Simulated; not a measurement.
Reactions of `F[SiH2]OC[SiH3]`.

Gas-phase electronic energies from the program, PBE0-D4/def2-TZVP geometries. CCSD(T)/CBS is the MP2 limit (def2-TZVPP, def2-QZVPP) plus CCSD(T) − MP2 in def2-TZVPP, frozen cores. Functionals use def2-TZVPP. B3LYP here is the variant with VWN-RPA as its local correlation; programs differ in this. def2 core potentials past Kr. For Sb, Ti outer-core shells are correlated without core-valence functions, which leaves a few kJ/mol of doubt a bond. Scalar relativity is left out up to krypton. One conformer a species, not always the lowest.

| reaction | r2SCAN-D4 (kcal/mol) | B3LYP-D4 (kcal/mol) | PBE-D4 (kcal/mol) |
| --- | --- | --- | --- |
| `F[SiH2]OC[SiH3]` → `FC([SiH3])O[SiH3]` | 49.7 | 49.5 | 47.0 |
| `F[SiH2]OC[SiH3]` + `N[SiH2][SbH2]` → `F[SiH2][SbH2]` + `N[SiH2]OC[SiH3]` | 1.3 | 1.5 | 1.2 |
| `F[SiH2]OC[SiH3]` + `NC(O)(F)F` → `OC(F)(F)N[SiH3]` + `CO[SiH2]F` | -15.5 | -15.8 | -13.8 |
| `F[SiH2]OC[SiH3]` → `C[SiH2]O[SiH2]F` | -54.2 | -52.9 | -50.1 |
| `F[SiH2]OC[SiH3]` + `[BH2][SbH][SiH3]` → `B[SiH2]OC[SiH3]` + `[F][SbH][SiH3]` | 41.7 | 39.9 | 38.2 |
| `F[SiH2]OC[SiH3]` + `[AlH2][SiH2]Cl` → `F[SiH2][AlH2]` + `[SiH3]CO[SiH2]Cl` | 3.9 | 3.8 | 3.7 |
| `F[SiH2]OC[SiH3]` + `B[SiH2]CN` → `N[SiH2]OC[SiH3]` + `B[SiH2]CF` | 24.3 | 24.1 | 23.4 |
| `F[SiH2]OC[SiH3]` + `OC(F)F` → `FC(F)O[SiH3]` + `CO[SiH2]F` | -23.2 | -23.5 | -20.1 |
| `F[SiH2]OC[SiH3]` + `[NH2][Ti]([OH])([Cl])[Cl]` → `[SiH3]CO[SiH2]Cl` + `[NH2][Ti]([OH])([F])[Cl]` | 6.1 | 6.8 | 4.4 |
| `F[SiH2]OC[SiH3]` + `CO[SiH2]Cl` → `CO[SiH]([SiH3])Cl` + `CO[SiH2]F` | -4.8 | -4.3 | -6.5 |

Give the CCSD(T)/CBS values in the same order. (Best estimate.)

The program gave: 52.2, 1.9, -15.7, -54.7, 43.9, 4.1, 26.1, -23.6, 8.5, -3.7 kcal/mol.

Largest T1 diagnostic: 0.024, for `[NH2][Ti]([OH])([Cl])[Cl]`.

Wall-clock times of runs on species here (6 to 14 atoms): PBE-D4/def2-TZVPP single point (23 runs), 1.4 to 4.9 s each; B3LYP-D4/def2-TZVPP single point (23 runs), 1.8 to 9 s each; PBE0-D4/def2-TZVP relaxation (23 runs), 12 s to 4 min each; CCSD(T)/def2-TZVPP single point (23 runs), 18 s to 14 min each. They ran on 2 to 4 threads of various AMD EPYC, Arm Neoverse and Intel Xeon processors (where recorded). Some hosts were shared with other jobs. The program was a development build.
